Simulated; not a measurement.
Numerical settings for neutral fermium, [Rn] 5f12 7s2. All-electron calculation, scalar-relativistic Kohn-Sham, BLYP, spin-polarised, spherical densities, finite nucleus; open shells are filled with parallel spins first (spin-orbit coupling, left out, can overturn this in heavy ions); Fermi nuclear charge, rms radius 5.89 fm (estimated from 0.836 A^(1/3) + 0.57 fm). Program: a radial shooting solver on a logarithmic mesh with Libxc functionals. The defaults (mesh step 0.008 in ln r, mesh end at 40 bohr or more with all orbitals vanishing there, Anderson mixing 0.5 over 9 steps, residual threshold near 1e-9 with the energy settled to 1e-9 hartree or 1e-11 of itself, here a cap of 75 iterations) give E = -34694.137 hartree and 7s at -3.927 eV in 17 iterations. Run on one thread of a shared host, so times are rough (Intel(R) Xeon(R) Platinum 8559C): 0.41 s of CPU time, 0.41 s wall, 17 iterations on 2440 mesh points. Changes against that run (0 stands for a change within the tolerance of the run):

setting                    iterations         converged  E (mhartree)  e(7s) (meV)  CPU (s)
mesh step in ln r 0.12              2                no      diverged            -     0.01
mesh step in ln r 0.02             16               yes      +0.00325            0     0.17
mesh step in ln r 0.03             16               yes       +0.0289            0     0.12
mesh end (bohr) 3                  15  level above zero      +3.4e+03    +4.21e+04     0.32
mesh end (bohr) 2                   4                no      diverged            -     0.21
residual threshold 1e-05           12               yes             0      -0.0855     0.32
residual threshold 0.1             11               yes             0       -0.323     0.31
mixing 1                           20               yes             0            0     0.51
linear mixing, mixing 0.2          75                no             0            0      1.4
linear mixing, mixing 0.5          52               yes             0            0        1
mixing history 20                  21               yes             0            0     0.45
iteration cap 2                     2                no     -1.62e+03    -3.98e+03     0.08

Settled on a wrong energy, with an occupied level pushed above zero by the early mesh end: mesh end (bohr) 3 (+3.4 hartree). Apart from these: no run marked as converged misses the energy by more than 1 mhartree. A mesh that ends early acts as a hard wall.
